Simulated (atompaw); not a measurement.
**Logarithmic derivatives: Ir (Z = 77), PAW (atompaw)**

iridium, PAW, made with atompaw 4.2.0.5 (PBE, scalar-relativistic). Core [Kr] 4d10, reference 4f14 5s2 5p6 5d7 6s2 6p0. Waves: 5s (bound): rc 1.65 bohr; 6s (bound): rc 2.00 bohr; 5p (bound): rc 1.75 bohr; 6p (bound, empty): rc 2.00 bohr; 5d (bound): rc 2.00 bohr; 5d channel at 2.95 Ry: rc 1.70 bohr; 4f (bound): rc 0.95 bohr; 4f channel at -3.45 Ry: rc 0.95 bohr. Local part: troulliermartins scheme with l = 4 at 1 Ry, radius 1.90 bohr. Core correction: smooth core density matched at 1.10 bohr. Augmentation charge: besselshape compensation charge, radius 1.90 bohr; PAW radius 2.00 bohr; waves and projectors: custom polynom2 7 10 vanderbiltortho.

The phase is arctan(r·u′/u) with u = r·R(r), unwrapped; energies in Ry, scanned from -9 to 5 Ry. A pole is an energy at which the radial function vanishes at the test radius. The pseudo phase is shifted by a multiple of π to meet the all-electron one at the reference energy, and phase errors are pseudo minus all-electron; the curves can meet again beyond the range given. Levels narrower than the energy grid can be missing from the lists of poles.

```
channel  radius (bohr)  reference energy (Ry)  poles, all-electron  poles, pseudo  unbroken range about the reference energy with phases within 0.05 rad  phase error 1 Ry above the reference energy (rad)
      s           2.00                  -0.47                -7.06          -7.06                                                        the whole range                                             -0.006
      p           2.00                  -0.09                -3.62          -3.62                                                              below 2.4                                             -0.001
      d           2.00                  -0.53                 0.91           0.91                                                        the whole range                                             -0.000
      f           2.00                  -4.57                -4.58          -4.56                                                        the whole range                                             +0.000
```

A Bessel basis up to 400 Ry misses an occupied level by 4.68 Ry, so cutoffs and ghosts were not judged.

Phases in the s channel:

| E (Ry) | all-electron | pseudo |
| --- | --- | --- |
| -9.00 | 1.360 | 1.359 |
| -8.52 | 1.341 | 1.340 |
| -8.04 | 1.302 | 1.301 |
| -7.56 | 1.130 | 1.128 |
| -7.08 | -1.553 | -1.554 |
| -6.60 | -1.705 | -1.706 |
| -6.12 | -1.746 | -1.746 |
| -5.64 | -1.770 | -1.771 |
| -5.16 | -1.790 | -1.791 |
| -4.68 | -1.810 | -1.811 |
| -4.20 | -1.831 | -1.832 |
| -3.72 | -1.855 | -1.855 |
| -3.24 | -1.883 | -1.884 |
| -2.76 | -1.918 | -1.919 |
| -2.28 | -1.963 | -1.964 |
| -1.80 | -2.024 | -2.025 |
| -1.32 | -2.112 | -2.113 |
| -0.84 | -2.248 | -2.248 |
| -0.36 | -2.474 | -2.474 |
| 0.12 | -2.865 | -2.866 |
| 0.60 | -3.415 | -3.422 |
| 1.08 | -3.887 | -3.899 |
| 1.56 | -4.173 | -4.186 |
| 2.04 | -4.340 | -4.354 |
| 2.52 | -4.444 | -4.460 |
| 3.00 | -4.516 | -4.532 |
| 3.48 | -4.568 | -4.586 |
| 3.96 | -4.607 | -4.629 |
| 4.44 | -4.639 | -4.665 |
| 4.92 | -4.665 | -4.696 |

Timing: the atompaw run behind this took 9.6 s of wall time on one thread (processor not recorded). Launch command: `atompaw < Ir.input > Ir.log`.
